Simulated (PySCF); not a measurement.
Compound: Ga(OMe2)Cl3, C2H6Cl3GaO.
Structure used (PBE0-D3(BJ)/def2-SVP), in Å, numbered top down from 1:
```xyz
13
C2H6Cl3GaO angstrom
Ga     0.2100   -0.3532   -1.8304
O      0.1700   -0.2926    0.2079
C     -1.0946   -0.5161    0.8278
C      0.9537    0.7231    0.8295
H     -1.5633   -1.3555    0.3006
H     -1.7242    0.3835    0.7421
H     -0.9338   -0.7761    1.8841
H      0.4432    1.6962    0.7549
H      1.1190    0.4529    1.8826
H      1.9106    0.7575    0.2954
Cl     2.3301   -0.2924   -2.2021
Cl    -0.8945    1.4651   -2.1889
Cl    -0.8459   -2.1922   -2.1917
```

Computed with PBE0-D3(BJ)/def2-SVP geometry optimisation, gas phase (PySCF).

(1) Which atoms are bound to Ga1, and at what distances?

(2) List the angles at Ga1.

(3) What is the shape at Ga1?

(4) What are the other bond lengths?

(5) Give some angles away from the centre.

(6) What are the rotational constants (commonest isotopes, rigid rotor)?

Results:

(1) 4 atoms: O2 2.040 Å, Cl13 2.151 Å, Cl11 2.153 Å, Cl12 2.157 Å. The nearest atom not counted as bound is H10, at 2.94 Å (others tie with it).

(2) 
```tsv
angle	degrees	distance of the outer atoms (Å)
Cl11–Ga1–Cl13	118.6	3.70
Cl11–Ga1–Cl12	116.8	3.67
Cl12–Ga1–Cl13	116.2	3.66
O2–Ga1–Cl11	101.0	3.24
O2–Ga1–Cl13	100.6	3.22
O2–Ga1–Cl12	97.5	3.16
```

(3) Distorted tetrahedral: angles from 97.5° to 118.6°; τ4 = (360° − α − β)/141° = 0.88 with α and β the two widest (0 for a square, 1 for a tetrahedron). Differences among atoms that Cs makes equivalent are scatter left by the optimiser.

(4) O2–C3, O2–C4 1.426 Å; C3–H5 and 5 like bonds 1.099 Å.

(5) Ga1–O2–C3 116.6°, Ga1–O2–C4 116.5°, C3–O2–C4 114.2°.

(6) A = 1002, B = 974.2, C = 855.7 MHz: an asymmetric top.

Point group: Cs (tolerance 0.08 Å). Charge 0, singlet. Stationary, but not proved a minimum.

Time and hardware: the PBE0-D3(BJ)/def2-SVP geometry optimisation behind this (13 atoms in its input) took 6.6 min of wall time on one thread of Arm Neoverse V1, with a peak memory of 0.68 GiB. The host was shared with other jobs.
